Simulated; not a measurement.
Computed with an electronic-structure code on PBE0-D4/def2-TZVP structures; ΔE is electronic, products minus reactants. CCSD(T)/CBS is the MP2 limit (def2-TZVPP, def2-QZVPP) plus CCSD(T) − MP2 in def2-TZVPP, frozen cores. This one scheme is used for every species. DFT in def2-TZVPP. B3LYP here is the variant with VWN-RPA as its local correlation; programs differ in this. HSE06 is defined as in plane-wave codes. Each species was taken in one conformer, which may not be the lowest.

Reaction (formal exchange of groups at a B–B bond): `BB(O)S` + `BNC` → `CNBB(O)S` + BH₃

```csv
level,ΔE (kcal/mol),difference from CCSD(T)/CBS
PBE-D4,0.7,1.4
revPBE-D4,0.3,1.0
BLYP-D4,0.3,1.0
r2SCAN-D4,0.6,1.3
BHLYP-D4,-0.1,0.6
ωB97M-V,-0.1,0.6
PBE-QIDH,-0.1,0.6
PBE,1.4,2.1
PBE0,1.0,1.7
B3LYP,1.2,1.9
HSE06,1.0,1.7
CAM-B3LYP,0.7,1.4
SCS-MP2/def2-TZVPP,-1.1,-0.4
CCSD/def2-TZVPP,-0.6,0.1
MP2/CBS(def2),-1.0,-0.3
CCSD/CBS(def2),-0.3,0.4
CCSD(T)/CBS,-0.7,0
```

Largest T1 diagnostic among the species: 0.014.

At CCSD(T), def2-SVP lies −1.2 kcal/mol from the extrapolated value and def2-TZVPP −0.3 kcal/mol. In def2-TZVPP, CCSD(T) changes the Hartree–Fock value by −1.5 kcal/mol (the triples alone add −0.3 kcal/mol) and MP2 changes it by −1.8 kcal/mol.

CCSD(T)/CBS has its own doubt, a few kJ/mol and more with outer-core shells, so smaller differences from it don't rank the levels.

Wall times of runs on species here (4 to 13 atoms): CCSD(T)/def2-SVP single point (4 runs), 0.3 to 10 s each; BHLYP-D4/def2-TZVPP single point (4 runs), 0.4 to 4.3 s each; wB97M-V/def2-TZVPP single point (4 runs), 1.5 to 14 s each; PBE0-D4/def2-TZVP vibrational analysis (4 runs), 3.5 s to 4.1 min each. They ran on 2 to 4 threads of Arm Neoverse V2 (where recorded). Some hosts were shared, so the times are rough. The program was a development build.
